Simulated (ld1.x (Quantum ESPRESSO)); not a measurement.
# Building the ultrasoft potential for H (Wu–Cohen, scalar-relativistic).

ld1.x (Quantum ESPRESSO) 7.5 was run on this input:

```
&input
   title='H', zed=1., rel=1, dft='WC', iswitch=3,
   config='1s1 2p-2',
   nld=2, rlderiv=0.70, eminld=-2.0, emaxld=5.0, deld=0.02
 /
 &inputp
   pseudotype=3, tm=.true., lloc=-1, rcloc=0.60,
   nlcc=.false.,
   file_pseudopw='H.UPF', file_wfcaegen='ae.wfc', file_wfcncgen='nc.wfc', file_beta='beta', file_chi='chi', file_wfcusgen='us.wfc'
 /
4
1S  1  0   1.00   0.00  0.50  0.65  0.0
1S  1  0   0.00   3.50  0.50  0.65  0.0
2P  2  1  -2.00  -0.15  0.45  0.55  0.0
2P  2  1  -2.00   1.50  0.45  0.55  0.0
 &test
   configts(1)='1s1'
 /
```

Command:

```bash
ld1.x < H.in > H.out
```

Resulting log (shortened: banner, matrices, multipoles, cross overlaps and the repeated all-electron block are left out):

```
Program LD1 v.7.5
     --------------------------- All-electron run ----------------------------

     H
     scalar relativistic calculation

     atomic number is  1.00
     dft =WC   lsd =0 sic =0 latt =0  beta=0.20 tr2=1.0E-14
     Exchange-correlation= WC
                           (   1   4  11   4   0   0   0)
     mesh = 929 r(mesh) =  99.48432 a.u. xmin = -7.00 dx = 0.01250
     1 Ry =  13.60569312 eV, c = 137.03599908

     n l     nl                  e(Ry)          e(Ha)          e(eV)
     1 0     1S 1( 1.00)        -0.4680        -0.2340        -6.3672

     final scf error:  7.1E-15 reached in  18 iterations

     Etot =      -0.904434 Ry,      -0.452217 Ha,     -12.305447 eV

     Ekin =       0.881017 Ry,       0.440508 Ha,      11.986841 eV
     Encl =      -1.875416 Ry,      -0.937708 Ha,     -25.516337 eV
     Eh   =       0.576571 Ry,       0.288286 Ha,       7.844654 eV
     Exc  =      -0.486606 Ry,      -0.243303 Ha,      -6.620606 eV

     normalization and overlap integrals

     s(1S/1S) =  1.000000  <r> =   1.6428  <r2> =    3.6887  r(max) =   1.0382

     ------------------------ End of All-electron run ------------------------

     --------------------- Generating US pseudopotential ---------------------

      Generating local potential from pseudized AE potential:
      Matching radius rcloc =   0.6000

      Local pseudo, rcloc= 0.607 Estimated cut-off energy=    61.69 Ry

      Wfc   1S  rcut= 0.497  Using Troullier-Martins method
      Wfc-us  1S rcutus= 0.654  Estimated cut-off energy=   100.57 Ry

      Wfc   1S  rcut= 0.497  Using Troullier-Martins method
      Wfc-us  1S rcutus= 0.654  Estimated cut-off energy=   109.82 Ry

      Wfc   2P  rcut= 0.449  Using Troullier-Martins method
      Wfc-us  2P rcutus= 0.549  Estimated cut-off energy=   223.82 Ry

      Wfc   2P  rcut= 0.449  Using Troullier-Martins method
      Wfc-us  2P rcutus= 0.549  Estimated cut-off energy=   225.32 Ry

     ------------------- End of pseudopotential generation -------------------

     Computing logarithmic derivative in   0.70031
     Computing logarithmic derivative in   0.70031
     Computing the partial wave expansion
     R is outside the sphere for l=    0 j= 0.00
     R is outside the sphere for l=    0 j= 0.00
     R is outside the sphere for l=    1 j= 0.00
     R is outside the sphere for l=    1 j= 0.00

     ---------------------- Testing the pseudopotential ----------------------

     H
     scalar relativistic calculation

     atomic number is  1.00   valence charge is  1.00
     dft =WC   lsd =0 sic =0 latt =0  beta=0.20 tr2=1.0E-14
     mesh = 929 r(mesh) =  99.48432 xmin = -7.00 dx = 0.01250

     n l     nl             e AE (Ry)        e PS (Ry)    De AE-PS (Ry)
     1 0     1S   1( 1.00)       -0.46798       -0.46799        0.00001

     eps = 4.1E-16  iter =  3

     Etot =      -0.904434 Ry,      -0.452217 Ha,     -12.305447 eV
     Etotps =    -0.904432 Ry,      -0.452216 Ha,     -12.305428 eV

     Ekin =       0.864635 Ry,       0.432318 Ha,      11.763964 eV
     Encl =      -1.782764 Ry,      -0.891382 Ha,     -24.255734 eV
     Ehrt =       0.576559 Ry,       0.288279 Ha,       7.844479 eV
     Ecxc =      -0.486556 Ry,      -0.243278 Ha,      -6.619925 eV
     Epseu=      -0.076307 Ry,      -0.038154 Ha,      -1.038212 eV

     ---------------------- End of pseudopotential test ----------------------
```

Generation and configuration tests took about 0.34 s on one core of a shared server CPU.
